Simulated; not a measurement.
Be3+, 1 electrons, occupied as 2s1 (not the ground configuration).

Method: non-relativistic Kohn-Sham, r2SCAN, spin-polarised, spherical densities, point nucleus; open shells are filled with parallel spins first; meta-GGA in the generalised Kohn-Sham scheme; computed with a radial shooting solver on a logarithmic mesh with Libxc functionals.

Energy parts (Ry):
| part | energy |
|---|---|
| total | -4.03428 |
| kinetic | 4.03428 |
| electron-nucleus | -8.03429 |
| Hartree | 0.60789 |
| exchange-correlation | -0.64216 |

Orbitals (lengths in bohr, moments of r in powers of bohr):
orbital,occ.,eigenvalue (Ry),<r^2>,<1/r>
2s up,1,-3.64528,2.563,1.004

The highest occupied level is 2s up at -49.597 eV. The density falls to 0.001 e/bohr^3 at r = 2.68 bohr. Summed over all electrons, <r^2> = 2.563 bohr^2, which gives a Langevin (diamagnetic) susceptibility term of -2.03 x 10^-6 cm^3/mol.

Timing: the run behind this took 0.03 s (wall time) on one thread (processor not recorded).
